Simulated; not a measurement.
The numbers below are computed, except where a source is named.
Coulomb parameter of the 6d shell of neutral bohrium in the model configuration [Rn] 5f14 6d3 7s2 7p2, as a second difference U = [E(n + 0.5) + E(n - 0.5) - 2 E(n)] / (0.5)^2 with all orbitals relaxed. "Bare": the charge of the atom changes with n. "Screened": the 7p shell takes up the change at fixed total charge, which measures U(6d,6d) + U(7p,7p) - 2 U(6d,7p). Code: a radial shooting solver on a logarithmic mesh with Libxc functionals. Model: scalar-relativistic Kohn-Sham, BLYP, spin-unpolarised, spherical densities, finite nucleus; Fermi nuclear charge, rms radius 5.97 fm (estimated from 0.836 A^(1/3) + 0.57 fm). Estimate both.

Answer. U(bare) = 8.000 eV, U(screened by 7p) = 1.698 eV, against the Slater integral F0(6d,6d) = 12.326 eV with frozen orbitals. The step up makes a negative ion, whose loosely bound charge lowers the bare value.

Run times: 5 timed runs behind this needed 0.14 to 0.15 s of wall time each (median 0.15 s), on one thread (processor not recorded).
